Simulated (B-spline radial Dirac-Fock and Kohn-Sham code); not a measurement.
# Auger decay of the M2 hole in Og

System: the Og atom, [Rn] 5f14 6d10 7s2 7p6 (predicted ground configuration).

Method: independent-particle rates on relativistic LDA orbitals of the hole state (multipoles up to L = 3, Coulomb Auger matrix elements, transition energies from Dirac-Fock). Computed with a radial finite-basis atomic code. Kinetic energies are configuration averages from the vacuum level; the two-hole energies are estimated from single-hole states.

```
transition  kinetic energy (eV)  width (meV)  share (%)
   M2-M4N1                568.9          793        4.7
   M2-M4N2                840.2          913        5.4
   M2-M5N2               1401.4         1010        6.0
   M2-M3N6               2179.1          376        2.2
   M2-M4N4               2324.4          299        1.8
   M2-M4N5               2482.7          944        5.6
   M2-M4N6               3041.5         2220       13.2
   M2-M4N7               3086.1         3570       21.2
   M2-M4O6               4242.7          380        2.3
   M2-M4O7               4252.3          637        3.8
```

Coster-Kronig rates are the weakest part of this model and often come out 1.5 to 2.5 times too large. The listed channels hold 66 % of the non-radiative rate. Summed by principal shells, of 16.8 eV in all: MMN 69.6 %, MMO 14.7 %, MNN 8.9 %, MNO 3.8 %, MMP 1.7 %, MNP 0.6 %.
